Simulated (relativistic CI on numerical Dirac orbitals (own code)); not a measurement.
Po72+: computed level list

Calculated at this level of theory: Dirac-Coulomb-Breit CI, separate exchange-only KLI orbitals for each configuration, QED by a radiative potential, unscaled Slater integrals (own radial code, finite nucleus).

CI space (outside the closed core [Ne]): 3s2, 3s.3p, 3p2, 3s.3d, 3d2, 3p.3d, 3p.4s, 3d.4s, 3s.4s, 3s.4p, 3s.4d, 3s.4f, 3s.5s, 3s.5p, 3s.5d, 4s2. Levels of other configurations are missing.

```tsv
No.	Configuration	Term	J	E (eV)	%	Landé g	jj configuration (%)
1	3s2	1S	0	0.00	99		closed (99)
2	3s.3p	3P°	0	172.24	100		3s 3p1/2 (100)
3	3s.3p	3P°	1	191.56	71	1.328	3s 3p1/2 (100)
4	3p2	3P	0	410.01	68		3p1/2^2 (99)
5	3s.3p	3P°	2	851.61	100	1.480	3s 3p3/2 (100)
6	3s.3p	1P°	1	895.77	70	1.130	3s 3p3/2 (99)
7	3p2	1D	2	1067.69	52	1.124	3p1/2 3p3/2 (78)
8	3p2	3P	1	1072.07	100	1.483	3p1/2 3p3/2 (100)
9	3s.3d	3D	1	1102.65	100	0.483	3s 3d3/2 (100)
10	3s.3d	3D	2	1121.80	61	1.119	3s 3d3/2 (78)
11	3s.3d	3D	3	1251.96	100	1.315	3s 3d5/2 (100)
12	3s.3d	1D	2	1272.11	67	1.042	3s 3d5/2 (97)
13	3p.3d	3F°	2	1287.52	75	0.744	3p1/2 3d3/2 (100)
14	3p.3d	3D°	1	1330.25	52	0.810	3p1/2 3d3/2 (100)
15	3p.3d	3P°	2	1460.12	47	1.269	3p1/2 3d5/2 (100)
16	3p.3d	3F°	3	1464.38	49	1.096	3p1/2 3d5/2 (100)
17	3p2	3P	2	1759.34	65	1.307	3p3/2^2 (100)
18	3p2	1S	0	1782.58	68		3p3/2^2 (99)
19	3p.3d	3D°	2	1983.47	52	1.033	3p3/2 3d3/2 (100)
20	3p.3d	3F°	3	1995.26	50	1.067	3p3/2 3d3/2 (99)
21	3p.3d	3P°	0	1995.39	100		3p3/2 3d3/2 (100)
22	3p.3d	3P°	1	1995.83	57	1.081	3p3/2 3d3/2 (100)
23	3p.3d	3F°	4	2119.01	100	1.233	3p3/2 3d5/2 (100)
24	3p.3d	3P°	2	2132.72	45	1.215	3p3/2 3d5/2 (100)
25	3p.3d	3D°	3	2154.08	65	1.199	3p3/2 3d5/2 (99)
26	3p.3d	1P°	1	2169.52	64	1.058	3p3/2 3d5/2 (100)
27	3d2	3F	2	2221.97	71	0.762	3d3/2^2 (100)
28	3d2	3P	0	2254.30	67		3d3/2^2 (99)
29	3d2	3F	3	2366.14	100	1.066	3d3/2 3d5/2 (100)
30	3d2	3P	2	2380.23	50	1.158	3d3/2 3d5/2 (100)
```

Energies count from the lowest computed level; ° marks odd parity. Filled j subshells are mostly left out of the jj labels.

The mean weight of the leading LS term, summed over parents, in these 30 levels is 72 %, and that of the leading jj configuration (from the same eigenvectors) 98 %, so the LS labels are nominal.

At this charge energies of transitions that change n are usually good to better than 1 %, and those within a shell (Δn = 0) to a few per cent.

LS names give the leading component of a level, which can be under half, so a name can repeat, a term be missing and a line seem to break the LS rules.

Cost: the calculation behind this needed 1.1 s of wall time on one thread (processor not recorded).
